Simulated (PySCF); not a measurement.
VBr4, SMILES [Br][V]([Br])([Br])[Br] (connectivity only; charge and spin as stated), neutral, multiplicity 2.

The structure is a stationary point at B3LYP-D3(BJ)/def2-SVP. The spin state was assumed, not searched.

Method: TDA-ωB97X/def2-SVPD in PySCF.

Vertical excitations; the highest root listed may be one member of a degenerate set. Isolated molecule, no solvent.

```json
[
 {"state": "root 1", "energy (eV)": "0.12", "λ (nm)": "10695", "f": "0.000", "main pairs": "α HOMO→LUMO 80 %, α HOMO−12→LUMO 19 %"},
 {"state": "root 2", "energy (eV)": "1.06", "λ (nm)": "1165", "f": "0.000", "main pairs": "α HOMO→LUMO+3, α HOMO−12→LUMO+3"},
 {"state": "root 3", "energy (eV)": "1.07", "λ (nm)": "1164", "f": "0.002", "main pairs": "α HOMO→LUMO+1, α HOMO−12→LUMO+1 (degenerate set)"},
 {"state": "root 4", "energy (eV)": "1.07", "λ (nm)": "1164", "f": "0.002", "main pairs": "α HOMO→LUMO+2, α HOMO−12→LUMO+2 (degenerate set)"},
 {"state": "root 5", "energy (eV)": "2.48", "λ (nm)": "501", "f": "0.010", "main pairs": "α HOMO−1→LUMO, β HOMO−1→LUMO (degenerate set)"},
 {"state": "root 6", "energy (eV)": "2.48", "λ (nm)": "501", "f": "0.010", "main pairs": "α HOMO−2→LUMO, β HOMO−2→LUMO (degenerate set)"},
 {"state": "root 7", "energy (eV)": "2.60", "λ (nm)": "477", "f": "0.000", "main pairs": "α HOMO−3→LUMO 96 %"},
 {"state": "root 8", "energy (eV)": "3.07", "λ (nm)": "404", "f": "0.000", "main pairs": "α HOMO−1→LUMO+1 44 %, α HOMO−2→LUMO+2 44 %"},
 {"state": "root 9", "energy (eV)": "3.10", "λ (nm)": "400", "f": "0.007", "main pairs": "α HOMO−2→LUMO+2 38 %, α HOMO−1→LUMO+1 38 %, α HOMO−4→LUMO 7 %"},
 {"state": "root 10", "energy (eV)": "3.16", "λ (nm)": "393", "f": "0.000", "main pairs": "β HOMO→LUMO 90 %"}
]
```
Unrestricted roots are not spin-pure.
